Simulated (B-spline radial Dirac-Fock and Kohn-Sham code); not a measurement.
# Subshell photoionisation cross sections of Rf⁴⁺ against photon energy

System: Rf⁴⁺, [Rn] 5f14 (predicted ground configuration).

Input file task.json (cfg lists n, l and occupation; rrms is the nuclear radius in fm):

```json
{"items": [{
  "Z": 104,
  "q": 4,
  "cfg": [[1, 0, 2], [2, 0, 2], [2, 1, 6], [3, 0, 2], [3, 1, 6], [3, 2, 10], [4, 0, 2], [4, 1, 6], [4, 2, 10], [4, 3, 14], [5, 0, 2], [5, 1, 6], [5, 2, 10], [5, 3, 14], [6, 0, 2], [6, 1, 6]],
  "A": 267,
  "rrms": 5.9532,
  "do": ["binding", "quiet", "photo"],
  "hv": [33.1, 47.7, 65.6, 74.2, 83.6, 86.3, 103.0, 112.0, 134.0, 418.0, 426.0, 427.0, 449.0, 2110.0, 2190.0, 2440.0, 6710.0, 9890.0, 10300.0, 20300.0, 34100.0, 60000.0, 86500.0, 118000.0]
}]}
```

Command: `python xray_run.py task.json out`

Level of theory: the independent-particle Dirac-Slater model, thresholds from Dirac-Fock; a radial B-spline solver. Values are in kb; a dash marks an energy below the computed threshold.

```csv
hν (eV),3s,4d3/2,4f5/2,5s,6p3/2
74.2,–,–,–,–,973
83.6,–,–,–,–,679
86.3,–,–,–,–,606
103,–,–,–,–,389
112,–,–,–,–,317
134,–,–,–,–,212
418,–,–,–,–,41.7
426,–,–,–,–,40.8
427,–,–,–,–,40.7
449,–,–,–,–,38.4
2110,–,121,224,7.29,4.37
2190,–,115,202,6.91,4.11
2440,–,98.4,148,5.88,3.43
6710,–,12.5,5.35,1.17,0.543
9890,5.53,4.57,1.26,0.600,0.244
10300,5.23,4.09,1.08,0.559,0.224
20300,1.79,0.560,0.0706,0.160,0.0477
34100,0.677,0.105,0.00777,0.0577,0.0130
60000,0.213,0.0152,0.000653,0.0175,0.00281
86500,0.0955,0.00420,0.000130,0.00778,0.000992
118000,0.0474,0.00140,3.35e-05,0.00385,0.000401
```

At 118000 eV the multipoles beyond E1 give 8.8 % of 3s, 54.9 % of 4d3/2, 74.7 % of 4f5/2, 9.3 % of 5s, 34.7 % of 6p3/2.

Run: 8.8 s of CPU time on 1 thread of AMD EPYC 7R43 64-Core Processor (shared host), peak memory 0.50 GiB.
